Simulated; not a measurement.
A set of 12 reactions (substitution), with CCSD(T)/CBS values in kJ/mol:

| reaction | ΔE |
| --- | --- |
| `OC[Se]CF` + `N[SiH2]F` → `FCN[SiH2]F` + `OC[SeH]` | 10.8 |
| `[SiH3][CH2][SbH2]` + `C=N` → `C=NC[SiH3]` + `[SbH3]` | 51.6 |
| `C[N]=[Ta]([F])([F])[F]` + `OB([SiH3])Cl` → `COB([SiH3])Cl` + `[NH]=[Ta]([F])([F])[F]` | 37.3 |
| `CC(C)B(F)F` + `CBCO` → `CBCOC` + `CCB(F)F` | 31.1 |
| `CCOC#N` + `[OH][Ge][SH]` → `C[O][Ge][SH]` + `COC#N` | 78.2 |
| `[CH3][SnH]([NH2])[F]` + `[NH2][Ga]([Cl])[Cl]` → `C[NH][Ga]([Cl])[Cl]` + `[NH2][SnH2][F]` | 74.8 |
| `CC[SiH3]` + `[SH][Sn][SH]` → `C[S][Sn][SH]` + `C[SiH3]` | -0.1 |
| `C[O][Sc]([F])[F]` + `COB(C)O` → `COB(C)OC` + `[OH][Sc]([F])[F]` | 5.0 |
| `N#Cc1ccccn1` + NH₃ → `N#CN` + `c1ccncc1` | 38.2 |
| `FCNC[SiH3]` + `FBS` → `FBSCF` + `NC[SiH3]` | 27.4 |
| `C=CN[SiH2]C` + `N=C[SeH]` → `C=C/N=C\[SeH]` + `C[SiH2]N` | -10.6 |
| `[AlH2][CH2][GeH3]` + `BN[SiH3]` → `BN([SiH3])[CH2][AlH2]` + GeH₄ | 60.5 |

Computed with an electronic-structure code on PBE0-D4/def2-TZVP structures; ΔE is electronic, products minus reactants. CCSD(T)/CBS is the MP2 limit (def2-TZVPP, def2-QZVPP) plus CCSD(T) − MP2 in def2-TZVPP, frozen cores. This one scheme is used for every species. DFT in def2-TZVPP. B3LYP here is the variant with VWN-RPA as its local correlation; programs differ in this. Elements past krypton have def2 core potentials. For Ga, Ge, Sb, Sc, Se, Sn, Ta outer-core shells are correlated without core-valence functions, which leaves a few kJ/mol of doubt a bond. Scalar relativity is left out up to krypton. One conformer a species, not always the lowest. Close contacts that the SMILES don't draw, and that count in the energies: H···Al 1.95 Å in `BN([SiH3])[CH2][AlH2]`.

Problem. Give the mean, mean absolute and largest difference (level minus CCSD(T)/CBS, kJ/mol) for: PBE-D4, r2SCAN-D4, B3LYP-D4, ωB97X-V, ωB97M-V, r2SCAN, B3LYP, MP2/def2-TZVPP, SCS-MP2/def2-TZVPP, CCSD/def2-TZVPP, HF/def2-QZVPP, MP2/def2-QZVPP, HF/CBS(def2), MP2/CBS(def2). (An estimate is asked.)

Solution. The calculation gave: 
| level | mean | mean absolute | largest |
| --- | --- | --- | --- |
| PBE-D4 | -4.9 | 6.2 | -15.3 |
| r2SCAN-D4 | -3.4 | 4.2 | -13.7 |
| B3LYP-D4 | -5.0 | 6.1 | -13.7 |
| ωB97X-V | -3.8 | 6.1 | -13.1 |
| ωB97M-V | -2.6 | 4.3 | -9.9 |
| r2SCAN | -3.2 | 4.3 | -14.0 |
| B3LYP | -4.0 | 7.1 | -18.2 |
| MP2/def2-TZVPP | 1.9 | 2.5 | 9.7 |
| SCS-MP2/def2-TZVPP | 0.1 | 2.8 | 5.7 |
| CCSD/def2-TZVPP | -0.8 | 3.9 | -6.6 |
| HF/def2-QZVPP | -2.9 | 10.9 | -17.2 |
| MP2/def2-QZVPP | 2.5 | 3.6 | 9.2 |
| HF/CBS(def2) | -2.9 | 10.9 | -17.1 |
| MP2/CBS(def2) | 3.1 | 4.6 | 9.1 |

The largest T1 diagnostic in the set is 0.019, for `[NH]=[Ta]([F])([F])[F]` (customary mark 0.02).

CCSD(T)/CBS is a level of theory with its own doubt, and the functionals carry their triple-zeta basis error, so these figures describe this set and don't rank the functionals.

Wall times of runs on species here (4 to 15 atoms): PBE-D4/def2-TZVPP single point (48 runs), 0.4 to 4.1 s each on 2 to 4 threads, plus one NVIDIA H100 GPU for 3 of the runs; wB97X-V/def2-TZVPP single point (48 runs), 1.1 to 14 s each on 2 to 4 threads, plus one NVIDIA H100 GPU for 3 of the runs; MP2/def2-QZVPP single point (38 runs), 4.5 to 44 s each on 2 to 4 threads, plus one NVIDIA H100 GPU for 3 of the runs; PBE0-D4/def2-TZVP vibrational analysis (37 runs), 3.5 s to 6.8 min each on 2 to 4 threads, plus one NVIDIA H100 GPU for one of the runs. They ran on various AMD EPYC, Arm Neoverse and Intel Xeon processors (where recorded). Some hosts and some GPUs were shared with other jobs. The program was a development build.
